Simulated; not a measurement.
Isoelectronic series with 20 electrons, each ion in its NIST ground configuration. Calculated with a radial shooting solver on a logarithmic mesh with Libxc functionals: scalar-relativistic Kohn-Sham, LDA (Slater exchange, Perdew-Wang correlation), spin-polarised, spherical densities, point nucleus; open shells are filled with parallel spins first (spin-orbit coupling, left out, can overturn this in heavy ions). Total energies (hartree) and mean radii <r> (bohr) (* marks an orbital that is empty in some or all of the ions):

ion    configuration  E (hartree)     4s*      3p
Ca          [Ar] 4s2   -678.69149   3.973   1.274
Mn5+        [Ar] 3d2  -1149.57139   1.973  0.8503
Zn10+       [Ar] 3d2  -1753.69009   1.347  0.6270
Br15+       [Ar] 3d2  -2492.49758   1.033  0.4974
Zr20+       [Ar] 3d2  -3368.61854  0.8395  0.4122
Rh25+       [Ar] 3d2  -4385.34276  0.7068  0.3518
Sn30+       [Ar] 3d2  -5546.64191  0.6097  0.3065
Cs35+       [Ar] 3d2   -6857.2433  0.5352  0.2712
Nd40+       [Ar] 3d2   -8322.7399  0.4761  0.2430
Tb45+       [Ar] 3d2   -9949.7397  0.4279  0.2198
Yb50+       [Ar] 3d2  -11746.0648  0.3878  0.2005
Re55+       [Ar] 3d2  -13721.0195  0.3537  0.1840
Hg60+       [Ar] 3d2  -15885.7578  0.3243  0.1698
At65+       [Ar] 3d2  -18253.7960  0.2986  0.1574
Th70+       [Ar] 3d2  -20841.7499  0.2759  0.1466
Am75+       [Ar] 3d2  -23670.4278  0.2555  0.1369
Fm80+       [Ar] 3d2  -26766.5213  0.2371  0.1283
Db85+       [Ar] 3d2  -30165.3487  0.2203  0.1205
Ds90+       [Ar] 3d2  -33915.6021  0.2046  0.1134

Run times: 19 timed runs behind this needed 0.13 to 0.18 s of wall time each (median 0.16 s), on one thread (processor not recorded).
